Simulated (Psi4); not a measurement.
pentafluoroethane (C$_{2}$HF$_{5}$), singlet, geometry from GFN2-xTB. Base run: R2SCAN/6-311++G** (Psi4).

Here is a job for Psi4.
```
memory 2 GB

molecule mol {
0 1
F     1.251144   -1.248423    0.511104
C     0.931386   -0.169865   -0.218652
F     1.587801    0.883492    0.288926
C    -0.595882    0.079322   -0.141779
F    -1.023063    0.275912    1.097322
F    -0.921973    1.149807   -0.868498
F    -1.255767   -0.963978   -0.648210
H     1.243703   -0.328042   -1.263212
}

set {
  basis 6-311++g**
  reference rks
}

energy('r2scan')
print_variables()
```

The base run was repeated with changes; each row names its change, and settings that it needs were set with it.

```
change                                                   ΔE vs base (mEh)  basis functions  orbitals kept  dipole (D)  SCF cycles
-------------------------------------------------------  ----------------  ---------------  -------------  ----------  ----------
base                                                                0.000              161            161        1.56           9
s_tolerance = 1e-5 (with s_orthogonalization canonical)             0.000              161            161        1.56           9
s_orthogonalization = partialcholesky                               0.000              161            161        1.56           9
s_tolerance = 1e-3 (with s_orthogonalization canonical)             0.067              161            160        1.56           9
s_tolerance = 1e-4 (with s_orthogonalization canonical)             0.000              161            161        1.56           9
s_orthogonalization = symmetric                                     0.000              161            161        1.56           9
s_tolerance = 1e-2 (with s_orthogonalization canonical)             3.588              161            153        1.57           9
s_tolerance = 1e-6 (with s_orthogonalization canonical)             0.000              161            161        1.56           9
puream = off                                                       -4.777              168            168        1.56           9
```
